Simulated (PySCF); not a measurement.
In(H)(Me)2(SH2) (C₂H₉InS), SMILES S.[InH]([CH3])[CH3] (of its parts, which are bonded in the computed structure), neutral, multiplicity 1.

The structure is a stationary point at PBE0-D3(BJ)/def2-SVP. The structure was generated by enumeration; whether it is a known compound was not checked. The def2 effective core potentials stand for the cores of In; spin–orbit coupling is left out.

Level of theory: PySCF with TDA-PBE/def2-SVPD.

Vertical excitations. Isolated molecule, no solvent.

Computed lowest excited states:
| state | energy (eV) | λ (nm) | f | main pairs |
|---|---|---|---|---|
| S1 | 4.52 | 274 | 0.003 | HOMO→LUMO 98 % |
| S2 | 4.53 | 273 | 0.002 | HOMO→LUMO+1 98 % |
| S3 | 4.76 | 261 | 0.001 | HOMO−1→LUMO 83 %, HOMO−1→LUMO+1 17 % |
| S4 | 4.80 | 258 | 0.007 | HOMO−1→LUMO+1 82 %, HOMO−1→LUMO 17 % |
| S5 | 5.08 | 244 | 0.008 | HOMO→LUMO+2 99 % |
| S6 | 5.35 | 232 | 0.001 | HOMO−1→LUMO+2 98 % |
| S7 | 6.02 | 206 | 0.059 | HOMO→LUMO+3 62 %, HOMO→LUMO+4 21 % |
| S8 | 6.14 | 202 | 0.037 | HOMO→LUMO+4 41 %, HOMO−1→LUMO+3 16 %, HOMO→LUMO+3 14 %, HOMO−2→LUMO+1 12 % |
| S9 | 6.14 | 202 | 0.018 | HOMO−2→LUMO+1 50 %, HOMO−2→LUMO 31 %, HOMO→LUMO+4 9 % |
| S10 | 6.19 | 200 | 0.107 | HOMO−2→LUMO 60 %, HOMO−2→LUMO+1 36 % |
| T1 | 4.47 | 277 | 0 | HOMO→LUMO 99 % |
| T2 | 4.51 | 275 | 0 | HOMO→LUMO+1 99 % |
| T3 | 4.69 | 264 | 0 | HOMO−1→LUMO 75 %, HOMO−1→LUMO+1 23 % |
| T4 | 4.74 | 261 | 0 | HOMO−1→LUMO+1 76 %, HOMO−1→LUMO 24 % |
Triplets are in the Tamm–Dancoff approximation.
